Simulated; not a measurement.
Species: U I. Configuration: [Rn] 5f3 6d1 7s2.

Calculated with a radial shooting solver on a logarithmic mesh with Libxc functionals: scalar-relativistic Kohn-Sham, Slater X-alpha with alpha = 0.791, spin-polarised, spherical densities, finite nucleus; open shells are filled with parallel spins first (spin-orbit coupling, left out, can overturn this in heavy ions); Fermi nuclear charge, rms radius 5.8571 fm.

Energy parts (eV):
total: -762522.29
kinetic: 895415.91
electron-nucleus: -1927855.06
Hartree: 284427.99
exchange: -14511.13

Orbitals (lengths in bohr, moments of r in powers of bohr; <r^-3> diverges for s and p1/2; r(max) is where P^2 peaks; r(90%) holds 90 % of the orbital's charge):
| orbital | occ. | eigenvalue (eV) | <r^-3> | r(90%) | r(max) | <r^2> |
|---|---|---|---|---|---|---|
| 1s down | 1 | -116027.7 | - | 0.0253 | 0.008132 | 0.0002619 |
| 1s up | 1 | -116027.7 | - | 0.0253 | 0.008132 | 0.0002619 |
| 2s up | 1 | -21728.19 | - | 0.0895 | 0.04830 | 0.003909 |
| 2s down | 1 | -21728.16 | - | 0.0895 | 0.04830 | 0.003909 |
| 2p up | 3 | -18080.91 | 47620 | 0.0873 | 0.04123 | 0.003489 |
| 2p down | 3 | -18080.89 | 47620 | 0.0873 | 0.04123 | 0.003489 |
| 3s up | 1 | -5495.261 | - | 0.217 | 0.1366 | 0.02501 |
| 3s down | 1 | -5494.938 | - | 0.217 | 0.1366 | 0.02501 |
| 3p up | 3 | -4481.422 | 11560 | 0.227 | 0.1393 | 0.02678 |
| 3p down | 3 | -4481.090 | 11560 | 0.227 | 0.1393 | 0.02678 |
| 3d up | 5 | -3597.560 | 1287 | 0.214 | 0.1138 | 0.02228 |
| 3d down | 5 | -3597.291 | 1287 | 0.214 | 0.1138 | 0.02228 |
| 4s up | 1 | -1403.687 | - | 0.457 | 0.3041 | 0.1154 |
| 4s down | 1 | -1403.437 | - | 0.457 | 0.3041 | 0.1154 |
| 4p up | 3 | -1071.715 | 3048 | 0.497 | 0.3248 | 0.1345 |
| 4p down | 3 | -1071.481 | 3048 | 0.497 | 0.3248 | 0.1345 |
| 4d up | 5 | -736.3888 | 309.4 | 0.528 | 0.3276 | 0.1465 |
| 4d down | 5 | -736.1314 | 309.4 | 0.528 | 0.3277 | 0.1465 |
| 4f up | 7 | -380.6384 | 69.31 | 0.547 | 0.2841 | 0.1457 |
| 4f down | 7 | -380.2786 | 69.32 | 0.546 | 0.2842 | 0.1456 |
| 5s up | 1 | -313.6395 | - | 0.939 | 0.6313 | 0.4945 |
| 5s down | 1 | -312.3795 | - | 0.937 | 0.6307 | 0.4929 |
| 5p up | 3 | -210.5758 | 724.1 | 1.07 | 0.7012 | 0.6288 |
| 5p down | 3 | -208.9491 | 728.8 | 1.06 | 0.7003 | 0.6261 |
| 5d up | 5 | -101.8416 | 59.72 | 1.28 | 0.7933 | 0.8769 |
| 5d down | 5 | -99.8013 | 60.29 | 1.28 | 0.7913 | 0.8719 |
| 6s up | 1 | -49.5896 | - | 2.07 | 1.341 | 2.381 |
| 6s down | 1 | -47.0943 | - | 2.08 | 1.341 | 2.393 |
| 6p up | 3 | -24.5849 | 118.7 | 2.60 | 1.599 | 3.644 |
| 6p down | 3 | -22.3157 | 116.3 | 2.62 | 1.603 | 3.703 |
| 5f up | 3 | -5.1267 | 5.758 | 2.33 | 1.049 | 2.566 |
| 7s up | 1 | -4.5403 | - | 5.68 | 3.366 | 17.15 |
| 7s down | 1 | -3.5377 | - | 6.18 | 3.523 | 19.89 |
| 6d up | 1 | -2.9068 | 4.161 | 4.79 | 2.347 | 11.14 |
| 5f down | 0 | -2.7575 | 5.707 | 2.41 | 1.044 | 2.745 |
| 6d down | 0 | -1.4701 | 3.306 | 5.67 | 2.428 | 14.85 |

The highest occupied level is 6d up at -2.907 eV. The spin density at the nucleus is 4.14 e/bohr^3 (1s 0.10, 2s -1.44, 3s -5.92, 4s 4.48, 5s -32.13, 6s 10.02, 7s 29.03). For comparison, the ionisation energy in NIST's Atomic Spectra Database is 6.194 eV (measured). In exact Kohn-Sham theory the highest level is minus the ionisation energy, but local and semilocal functionals leave it too shallow, through self-interaction and a potential that decays too fast; potentials with the right tail come closer.

The run behind this needed 0.42 s on one thread (processor not recorded).
